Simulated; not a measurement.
Consider the isomerisation: `BC[SiH2]S[SiH3]` → `BC([SiH3])S[SiH3]`.

Computed with an electronic-structure code on PBE0-D4/def2-TZVP structures; ΔE is electronic, products minus reactants. CBS: MP2 limit from def2 TZ/QZ plus the TZ coupled-cluster correction, frozen cores. Functionals use def2-TZVPP. One conformer a species, not always the lowest.

```json
{"level": "r2SCAN", "ΔE (eV)": "1.34"}
{"level": "HF/def2-TZVPP", "ΔE (eV)": "1.28"}
{"level": "SCS-MP2/def2-TZVPP", "ΔE (eV)": "1.29"}
{"level": "SCS-MP2/def2-QZVPP", "ΔE (eV)": "1.30"}
```

What does CCSD(T)/CBS give? (Best estimate.)

Computed: +1.30 eV. The listed levels differ from it by 0.04, -0.02, -0.01, 0.00 eV.

Largest T1 diagnostic among the species: 0.013.

From PBE to PBE0 (25 % exact exchange), in def2-TZVPP and without D4, ΔE moves by +0.06 eV.

CCSD(T)/CBS has its own doubt, a few kJ/mol and more with outer-core shells, so smaller differences from it don't rank the levels.

Wall times of runs on species here (14 atoms): PBE0-D4/def2-TZVPP single point (2 runs), 6 to 6.5 s each; CCSD(T)/def2-TZVPP single point (2 runs), 17 min each. They ran on 4 threads of Arm Neoverse V1. The hosts were shared with other jobs. The program was a development build.
